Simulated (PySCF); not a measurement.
## [Cr(CN)6]3- by CASSCF and spin-orbit coupling

[Cr(CN)6]3- holds Cr(III), d3, at total charge -3. The structure is a PBE0-D3(BJ)/def2-SVP, IEF-PCM water geometry optimised for multiplicity 4; coordination octahedral, point group Oh, metal–donor distances 2.07 Å.

```
13

Cr    0.0000    0.0000    0.0000
C     0.0000    0.0000    2.0689
N     0.0000    0.0000    3.2370
C     0.0000    0.0000   -2.0689
N     0.0000    0.0000   -3.2370
C     2.0689    0.0000    0.0000
N     3.2370    0.0000    0.0000
C    -2.0689    0.0000    0.0000
N    -3.2370    0.0000    0.0000
C     0.0000    2.0689    0.0000
N     0.0000    3.2370    0.0000
C     0.0000   -2.0689    0.0000
N     0.0000   -3.2370    0.0000
```

Method (PySCF 2.14, density fitting): CASSCF(3,5) with orbitals averaged over all microstates of the shell, strongly contracted NEVPT2 on the averaged canonical orbitals; basis x2c-TZVPall on the metal, x2c-SVPall elsewhere; spin-free X2C; IEF-PCM water; spin-orbit coupling by state interaction with the mean-field operator over all roots.

## Spin-free states

| 2S+1 | deg. | symmetry | free-ion term | CASSCF / cm⁻¹ | NEVPT2 / cm⁻¹ | f(ED) |
| --- | --- | --- | --- | --- | --- | --- |
| 4 | 1 | 4A2g | 4F 1.00 | 0 | 0 | – |
| 2 | 2 | 2Eg | 2G 0.61 | 18150 | 16049 | – |
| 2 | 3 | 2T1g | 2G 0.39 | 19000 | 16796 | – |
| 2 | 3 | 2T2g | 2D 0.48 | 27784 | 24869 | – |
| 4 | 3 | 4T2g | 4F 1.00 | 24306 | 29707 | 0 |
| 4 | 3 | 4T1g | 4P 0.52 | 33679 | 37792 | 0 |
| 2 | 1 | 2A1g | 2G 1.00 | 38812 | 42519 | – |
| 2 | 3 | 2T2g | 2G 0.57 | 40974 | 44633 | – |
| 2 | 3 | 2T1g | 2H 0.57 | 42228 | 45570 | – |
| 2 | 2 | 2Eg | 2D 0.51 | 44428 | 46943 | – |
| 2 | 3 | 2T1g | 2P 0.33 | 48114 | 50682 | – |
| 2 | 3 | 2T2g | 2F 0.62 | 55419 | 55056 | – |
| 2 | 1 | 2A2g | 2F 1.00 | 57450 | 57101 | – |
| 4 | 3 | 4T1g | 4F 0.52 | 53225 | 61547 | 0 |
| 2 | 2 | 2Eg | 2D 0.70 | 69324 | 68302 | – |
| 2 | 3 | 2T1g | 2H 0.67 | 65373 | 73894 | – |
| 2 | 3 | 2T2g | 2D 0.31 | 67108 | 73999 | – |
| 2 | 3 | 2T1g | 2F 0.65 | 74351 | 79770 | – |
| 2 | 3 | 2T2g | 2D 0.79 | 92569 | 93377 | – |
| 2 | 2 | 2Eg | 2D 0.59 | 96904 | 105012 | – |

Energies are counted from the ground state at NEVPT2 level. Weights follow the labels. f(ED) is the electric-dipole oscillator strength from the ground state at the fixed geometry, without vibronic coupling; occupations, where given, run over the ligand-field orbitals from the lowest.

## Ligand-field fit

```tsv
cm⁻¹	CASSCF
10Dq	23817
B	926
B, free ion	1155
C	3528
C, free ion	4321
rms of the fit	398
```

```tsv
orbital	CASSCF / cm⁻¹	metal share	main function
1	0	0.97	degenerate set
2	0	0.97	degenerate set
3	0	0.97	degenerate set
4	23817	0.85	degenerate set
5	23817	0.85	degenerate set
```

ζ = 243 cm⁻¹, against 278 for the free ion.

## Spin-orbit levels

| E / cm⁻¹ | deg. | make-up | g (S′ = 1/2) |
| --- | --- | --- | --- |
| 0.0 | 4 | 1.00 4A2g | – |
| 16041.2 | 4 | 1.00 2Eg | – |
| 16769.7 | 4 | 1.00 2T1g | – |
| 16842.2 | 2 | 1.00 2T1g | 0.70 0.70 0.70 |
| 24828.0 | 4 | 1.00 2T2g | – |
| 24967.9 | 2 | 1.00 2T2g | 1.94 1.94 1.94 |
| 29615.3 | 2 | 1.00 4T2g | 2.97 2.97 2.97 |
| 29675.6 | 4 | 1.00 4T2g | – |
| 29770.0 | 4 | 1.00 4T2g | – |
| 29773.1 | 2 | 1.00 4T2g | 2.37 2.37 2.37 |
| 37775.6 | 2 | 1.00 4T1g | – |
| 37777.2 | 4 | 1.00 4T1g | – |
| 37821.0 | 4 | 1.00 4T1g | – |
| 37833.5 | 2 | 1.00 4T1g | – |
| 42533.6 | 2 | 1.00 2A1g | – |
| 44596.5 | 2 | 1.00 2T2g | – |

Only the lowest levels are listed: 48 of 120 states.

## Magnetism

The ground multiplet follows a spin Hamiltonian with S = 3/2, g = 1.985, 1.985, 1.985, D = 0 (spin-orbit part alone); the lowest levels hold 100 % of the spin-free ground state. μeff is 3.86 μB at 300 K and 3.85 μB at 10 K; the spin-only value is 3.88 μB.

| T / K | χT / cm³ K mol⁻¹ | μeff / μB |
| --- | --- | --- |
| 2 | 1.848 | 3.84 |
| 5 | 1.848 | 3.84 |
| 10 | 1.848 | 3.85 |
| 20 | 1.849 | 3.85 |
| 30 | 1.849 | 3.85 |
| 50 | 1.850 | 3.85 |
| 75 | 1.851 | 3.85 |
| 100 | 1.852 | 3.85 |
| 150 | 1.854 | 3.85 |
| 200 | 1.856 | 3.85 |
| 250 | 1.858 | 3.85 |
| 300 | 1.860 | 3.86 |

Powder magnetisation at 2 K: 0.80 μB at 0.5 T, 1.48 μB at 1 T, 2.31 μB at 2 T, 2.67 μB at 3 T, 2.90 μB at 5 T, 2.96 μB at 7 T.

NEVPT2 lifts 4T2g from 24306 to 29707 cm⁻¹; on the d shell alone it tends to overshoot states that fill the eg-type orbitals. An active orbital has only 0.72 squared overlap with the free ion's shell, so the metal shell alone is a small active space here. NEVPT2 on the d shell alone tends to put d–d bands too high for such charged or covalently bound ions.

The job took 38 s on one thread of Arm Neoverse V2 (shared host), with 216 basis functions and a peak of 0.98 GiB, launched as `OMP_NUM_THREADS=1 python lf_run.py task.json out`.
